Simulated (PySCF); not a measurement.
Compound: trans-RuH2(CO)4, C4H2O4Ru (singlet state).
Structure used (PBE0-D3(BJ)/def2-SVP), in Å, numbered top down from 1:
```
atom  x, y, z in Å
Ru1    0.0085   -0.0070    0.0029
H2     0.0286   -0.0049    1.6695
H3    -0.0117   -0.0076   -1.6635
C4     1.9427   -0.0200   -0.0363
O5     3.0795   -0.0289   -0.0643
C6    -1.9264    0.0036    0.0092
O7    -3.0635    0.0081    0.0072
C8     0.0211    1.9276    0.0163
O9     0.0300    3.0647    0.0281
C10   -0.0024   -1.9419    0.0222
O11   -0.0083   -3.0790    0.0395
```

Level of theory: TDDFT CAM-B3LYP/def2-SVPD, vertical, gas phase, core orbitals frozen in the response, def2 core potentials past Kr in PySCF. Spin–orbit coupling is left out.

Ground-to-excited transition dipoles (e·a0, same axes as the geometry; the sign carries no meaning), for the states with f of 0.002 or more among the lowest 9:

```csv
state,E (hartree),μx,μy,μz
S8,0.2181,0.094,0.339,-0.002
S9,0.2181,-0.339,0.094,0.004
```

(1) Work out the oscillator strengths.

(2) What peak molar absorption coefficient would the strongest computed level give as a lone Gaussian band 0.5 eV wide at half height?

Answers

(1) f = (2/3) ΔE |μ|² with ΔE in hartree (27.2114 eV).

```tsv
state	|μ|² (au)	|μ| (D)	f
S8	0.124	0.89	0.018
S9	0.124	0.89	0.018
```

(2) ε(max) = 2.175×10⁸ f / FWHM, with the width in cm⁻¹. S8/S9 (f summed): 2.175×10⁸ × 0.0359 / 4033 ≈ 1900 L mol⁻¹ cm⁻¹.

S8/S9 coincide within about 0.01 eV; within a degenerate level the directions of the single components are arbitrary.

The vertical ionisation energy (ΔSCF) is 9.46 eV, 3.53 eV above S9.

Run time: the TDDFT CAM-B3LYP/def2-SVPD run behind this (11 atoms in its input) took 13 min of wall time on one thread of Intel Xeon at 2.5 GHz, with a peak memory of 1.4 GiB. The host was shared with other jobs.
